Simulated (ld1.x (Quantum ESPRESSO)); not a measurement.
**astatine (At): one change to an RRKJ potential, before and after**

```
Element                 : At
Generator               : ld1.x (Quantum ESPRESSO) 7.5
Type                    : norm-conserving RRKJ (Kleinman–Bylander form)
Functional              : LDA (PZ)
Relativity              : fully relativistic
Frozen core             : [Xe] 4f14
Valence charge          : 17
Reference configuration : 5d10 6s1.5 6p5.5
Partial waves           : 6p (bound): rc 1.75 bohr; 5d (bound): rc 1.85 bohr; 6s (bound): rc 1.65 bohr
Local potential         : the s channel
Core correction         : none
```

Open shells are filled in proportion to 2j + 1 (rel_dist='average').

All-electron outer shells of the reference configuration (LDA (PZ), scalar-relativistic, ld1.x):

| shell | level (eV) | outermost node (bohr) | outermost maximum (bohr) |
| --- | --- | --- | --- |
| 5s | -187.57 | 0.43 | 0.74 |
| 5p | -117.74 | 0.46 | 0.81 |
| 5d | -40.51 | 0.49 | 0.97 |
| 6s | -20.15 | 0.93 | 1.70 |
| 6p | -7.16 | 1.07 | 2.16 |

Change: wave 5d (bound): rc 1.85 bohr becomes 5d (bound): rc 2.70 bohr.

Cutoffs: the cutoffs (Ry, on a coarse ladder) from which the occupation-weighted sum of valence levels, in a spherical-Bessel basis at the reference potential, stays within 10 and 1 mRy of its value at 400 Ry; they do not see the model core or the augmentation charge, which bear on the density cutoff. Errors are all-electron minus pseudo energies relative to the spin-unpolarised reference configuration.

Task: How do hardness, ghosts and transferability respond?

Result: The potential gets softer (50 Ry and 70 Ry → 40 Ry and 70 Ry); of the 7 tests that both files solve, the error grows in 3 and shrinks in 3 by more than 15 % and 0.3 meV (median size 0.5 → 1.0 meV); neither file shows a bound ghost. A larger radius leaves more room for a smooth pseudo-wave, so fewer plane waves are needed.

```csv
quantity,base,changed
"cutoff, loose",50 Ry,40 Ry
"cutoff, tight",70 Ry,70 Ry
loose cutoff by channel (10 mRy a level),"p 35 Ry, d 45 Ry, s 30 Ry","p 35 Ry, d 25 Ry, s 30 Ry"
bound ghosts,none,none
"error for 5d10 6s2 6p5, meV [ΔE -6.26 eV]",+0.1,-0.7
"error for 5d10 6s2 6p4, meV [ΔE 4.65 eV]",+0.5,-0.4
"error for 5d10 6s2 6p3, meV [ΔE 23.85 eV]",+9.7,+3.1
"error for 5d10 6s1 6p6, meV [ΔE 6.35 eV]",+0.1,-1.0
"error for 5d10 6s2 6p4.5, meV [ΔE -1.79 eV]",-0.5,-1.0
"error for 5d10 6s2 6p2, meV [ΔE 52.08 eV]",+31,+2.0
"error for 5d10 6s2 6p1, meV [ΔE 89.91 eV]",+60,-23
```

Time and hardware: two timed runs behind this needed 1.9 s of wall time each, on one thread (processor not recorded).
